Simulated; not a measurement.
Input (PBE0/def2-TZVP):

Input:
```yaml
crystal:
  periodic: [false, false, false]
  atoms:
    - {symbol: C, position_ang: [-1.84173602, 0.19127436, 0.26055161]}
    - {symbol: C, position_ang: [-0.57057875, -0.05573798, -0.20511754]}
    - {symbol: O, position_ang: [-0.15854349, -0.51511608, -1.28792514]}
    - {symbol: O, position_ang: [0.44048812, 0.29759670, 0.77448175]}
    - {symbol: C, position_ang: [1.75683890, 0.05941509, 0.35600919]}
    - {symbol: H, position_ang: [-2.68720820, -0.02857798, -0.37572306]}
    - {symbol: H, position_ang: [-2.00547624, 0.60004509, 1.24728526]}
    - {symbol: H, position_ang: [2.01880587, 0.62139861, -0.54858275]}
    - {symbol: H, position_ang: [2.40702618, 0.37679533, 1.17848113]}
    - {symbol: H, position_ang: [1.94415070, -0.99921474, 0.13742706]}
basis:
  gaussian:
    orbitals: def2-TZVP
hamiltonian:
  xc: {name: PBE0}
total_charge: -1
```

Output:

```
WARN dft: RAYON_NUM_THREADS=4 ignored (pool sized by the plan → 4); use --threads N
Functional definition: PBE0
integrals: 0.09 GiB planned
1062 factors; their error is unknown
mean field: 0.86 GiB planned
mean field evaluation 1: about -7275.8348 eV, gradient 5.1e1 eV
mean field evaluation 2: about -7272.6519 eV, gradient 6.3e1 eV
mean field evaluation 4: about -7281.2446 eV, gradient 3.8e0 eV
mean field evaluation 8: about -7281.2688 eV, gradient 1.6e-1 eV
mean field evaluation 16: about -7281.2761 eV, gradient 1.5e-4 eV
mean field -7281.27605045 eV, -267.5819594280 hartree, gradient 2.7e-5 eV, S^2 0.000000; 0 other end points of the search recorded, 0 dependent functions left out
reference -7281.27608105 eV, -267.5819605523 hartree; 20, 20 occupied and 165, 165 virtual orbitals, 1062 factors
Total energy: -7281.27608105 eV, -267.5819605523 hartree
```
